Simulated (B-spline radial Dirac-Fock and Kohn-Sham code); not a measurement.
These are calculated numbers from a radial B-spline solver; the model is Dirac-Fock (average of configuration) total-energy differences with a finite nucleus, the Breit interaction including its frequency dependence, and self-energy and vacuum-polarisation corrections. No correlation.

**Question.** Identify the element and charge state from the binding energies below (tabulated ground configuration; the least bound level is included).

| level | binding energy (eV) |
| --- | --- |
| 1s | 144034.5 |
| 2s | 36031.9 |
| 2p | 32088.0 |

**Answer.** Bk⁹¹⁺: Z = 97 with 6 electrons, [He] 2s2 2p2. The hydrogen-like estimate √(E/Ry) = 102.9 for the K level lies 5.9 above Z (screening lowers it, relativity raises it); the outermost level, at 32088.0 eV, fixes the charge.

**Question.** An atom or ion in its tabulated ground configuration has these computed binding energies (the last is its least bound level). Which is it?

```csv
level,binding energy (eV)
K,28355.2
L1,5613.4
L2,5330.2
M1,2077.4
"M2,3",1940.5
```

**Answer.** Cd³¹⁺: Z = 48 with 17 electrons, [Ne] 3s2 3p5. The hydrogen-like estimate √(E/Ry) = 45.7 for the K level lies 2.3 below Z (screening lowers it, relativity raises it); the outermost level, at 1940.5 eV, fixes the charge.

**Question.** An atom or ion in its tabulated ground configuration has these computed binding energies (the last is its least bound level). Which is it?

```
level  binding energy (eV)
   2s              33549.9
2p1/2              32653.8
2p3/2              26819.6
   3s              12638.9
3p1/2              12257.1
3p3/2              10759.3
   3d              10086.3
```

**Answer.** Fm⁷⁶⁺: Z = 100 with 24 electrons, [Ar] 3d6.

**Question.** Identify the element and charge state from the binding energies below (tabulated ground configuration; the least bound level is included).

```csv
level,binding energy (eV)
K,80009.4
L1,15511.8
M2,4621.7
M5,3711.3
N1,2128.5
N3,1889.2
"N4,5",1690.5
```

**Answer.** Pt³⁷⁺: Z = 78 with 41 electrons, [Kr] 4d5. The hydrogen-like estimate √(E/Ry) = 76.7 for the K level lies 1.3 below Z (screening lowers it, relativity raises it); the outermost level, at 1690.5 eV, fixes the charge.
